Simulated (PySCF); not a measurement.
## Structure from 2D NMR

Compound of formula C$_{8}$H$_{14}$Si. Correlations simulated from computed shifts and the bond graph:

HSQC (one-bond C–H):
```tsv
δH	δC
6.78	142.2
6.51	141.5
6.37	142.7
6.26	142.7
6.18	132.4
5.35	120.6
5.25	120.6
1.99	28.8
1.97	21.5
```

COSY cross peaks (H two or three bonds apart, from the bond graph; peaks can be absent where the dihedral angle is near 90°):
```tsv
δH	δH
6.78	6.18
6.78	5.35
6.78	5.25
6.51	6.37
6.51	6.26
6.51	4.44
6.37	6.26
5.35	5.25
4.44	1.97
```

HMBC (two and three bonds, from the bond graph):
```tsv
δH	δC
6.78	145.1, 132.4, 120.6
6.51	142.7, 21.5
6.37	141.5
6.26	141.5
6.18	145.1, 142.2, 120.6, 28.8, 21.5
5.35	142.2, 132.4
5.25	142.2, 132.4
4.44	145.1, 142.7, 141.5, 21.5
1.99	145.1, 132.4, 21.5
1.97	145.1, 141.5, 132.4, 28.8
```

Carbons without hydrogens: δ 145.1.

[PySCF 2.14.0 with density-fitted response routines: NMR shieldings at PBE0/pcSseg-1/GIAO; geometry from GFN2-xTB; fast rotation and ring inversion assumed for equivalent nuclei; gas phase; non-relativistic Hamiltonian; a single conformation]

Shifts are taken against calculated references (same method and geometry level): ¹H and ¹³C against TMS.

Exchangeable hydrogens are left out of these lists.

Which molecule is this?

Answers

`InChI=1S/C8H14Si/c1-4-6-8(3)7-9-5-2/h4-6H,1-2,7,9H2,3H3/b8-6-`.

Atom-mapped SMILES (the numbers label the heavy atoms): `[CH2:1]=[CH:2]/[CH:3]=[C:4](/[CH3:5])[CH2:6][SiH2:7][CH:8]=[CH2:9]` (H(Xn): hydrogen on atom n). Ha(C1) is cis to C3; Ha(C9) is cis to Si7; Hb(C1) is trans to C3; Hb(C9) is trans to Si7.

- δC 145.1 is C4, a fully substituted alkene carbon.
- δC 142.7 is C9, a terminal =CH2 carbon (δH 6.26, 6.37).
- δC 142.2 is C2, an alkene CH (δH 6.78).
- δC 141.5 is C8, an alkene CH (δH 6.51).
- δC 132.4 is C3, an alkene CH (δH 6.18).
- δC 120.6 is C1, a terminal =CH2 carbon (δH 5.25, 5.35).
- δC 28.8 is C5, an allylic methyl carbon (δH 1.99).
- δC 21.5 is C6, an allylic sp3 CH2 bonded to Si (δH 1.97).
- HMBC from δH 6.78 reaches the proton-free carbon C4.
- HMBC from δH 6.18 reaches the proton-free carbon C4.
- HMBC from δH 4.44 reaches the proton-free carbon C4.
- HMBC from δH 1.99 reaches the proton-free carbon C4.
- COSY links 6.78–6.18, 6.78–5.35, 6.78–5.25, 6.51–6.37, 6.51–6.26, 6.51–4.44.

This is the structure that produced the data.

Shifts are as computed. Against solution values, carbons near 30 ppm lie about +3 ppm off and those near 130 ppm about +5 ppm. Of 1211 compounds with measured shifts, 218 miss one by over three times the rms of a fit or turn the order of signals round; such compounds aren't used in these exercises.

Timing: the PBE0/pcSseg-1 NMR shielding run behind this (23 atoms in its input) took 45 s on one thread of Intel Xeon 6975P-C, with a peak memory of 1 GiB. The host was shared with other jobs, which can slow a run.
